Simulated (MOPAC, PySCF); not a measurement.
C$_{3}$H$_{8}$S, SMILES `CCCS` (C–C–C–S torsion -177°, C–C–S–H torsion -62°), neutral singlet in the gas phase. 

Cartesian coordinates (Å):
```xyz
12

C     -1.4327     0.5689    -0.1351
C     -0.2577    -0.2130     0.4432
C      0.9118    -0.2760    -0.5282
S      2.3279    -1.2623     0.0563
H     -2.2637     0.6120     0.5722
H     -1.8006     0.1041    -1.0539
H     -1.1455     1.5965    -0.3750
H     -0.5645    -1.2315     0.6993
H      0.0766     0.2522     1.3772
H      0.6086    -0.7651    -1.4587
H      1.2559     0.7271    -0.7940
H      2.6101    -0.5020     1.1283
```
Charge 0, spin multiplicity 1.

All levels are single points at this geometry (r2SCAN-D4/def2-TZVP); Pople sets use spherical d functions. Orbital energies aren't observables, and empty levels follow the basis.

AM1 in MOPAC gives dipole (D) = 2.02.

Question: Estimate the dipole (D) from each of these levels: r2SCAN-D4/def2-TZVP in PySCF; B3LYP/6-311+G** in PySCF; B3LYP/LANL2DZ in PySCF; BP86/6-31G* in PySCF; M06-2X/6-31G* in PySCF; SVWN5/6-31G* in PySCF; HF/STO-3G in PySCF; PM7 in MOPAC.

Answer: 
| level | dipole (D) |
|---|---|
| r2SCAN-D4/def2-TZVP in PySCF | 1.79 |
| B3LYP/6-311+G** in PySCF | 1.82 |
| B3LYP/LANL2DZ in PySCF | 2.06 |
| BP86/6-31G* in PySCF | 1.91 |
| M06-2X/6-31G* in PySCF | 1.87 |
| SVWN5/6-31G* in PySCF | 1.97 |
| HF/STO-3G in PySCF | 1.03 |
| PM7 in MOPAC | 2.08 |
